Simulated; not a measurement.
Reactions of CH₄BNS, SMILES `NB1CS1`.

Gas-phase electronic energies from the program, PBE0-D4/def2-TZVP geometries. CBS: MP2 limit from def2 TZ/QZ plus the TZ coupled-cluster correction, frozen cores. This one scheme is used for every species. Double bonds are as drawn, so ΔE can hold a change between cis and trans. DFT in def2-TZVPP. For Ga outer-core shells are correlated without core-valence functions, which leaves a few kJ/mol of doubt a bond. Scalar relativity is left out up to krypton. One conformer a species, not always the lowest. Close contacts that the SMILES don't draw, and that count in the energies: Ga···O 2.21 Å in `OB[NH][GaH2]`.

```csv
reaction,HF/CBS(def2) (eV),B2PLYP (eV),PBE0-D4 (eV)
`NB1CS1` + H₂ → `B1CS1` + NH₃,0.77,0.89,0.93
`NB1CS1` + `[BH2][GaH][CH3]` → `[CH3][GaH][B]1CS1` + `BN`,-0.56,-0.72,-0.70
`NB1CS1` + `C/C=N/C` → `B1CS1` + `C/N=C(\C)N`,1.40,1.34,1.28
`NB1CS1` + `OB[NH][GaH2]` → `[GaH2][NH]B1CS1` + `NBO`,-0.23,-0.21,-0.18
`NB1CS1` + `FC1[SiH2]S1` → `FB1CS1` + `NC1[SiH2]S1`,-0.37,-0.39,-0.35
```

(1) Give the CCSD(T)/CBS values in the same order. (An estimate is asked.)

Largest T1 diagnostic: 0.016, for `B1CS1`.

## Answers

(1) The calculation gave: 0.86, -0.74, 1.30, -0.18, -0.40 eV.

Wall times of runs on species here: PBE0-D4/def2-TZVP vibrational analysis (14 runs), 0.15 s to 2.7 min each. They ran on 2 to 4 threads of various AMD EPYC, Arm Neoverse and Intel Xeon processors (where recorded), plus one NVIDIA H100 GPU for one of the runs. Some shared hosts and GPUs; development build.
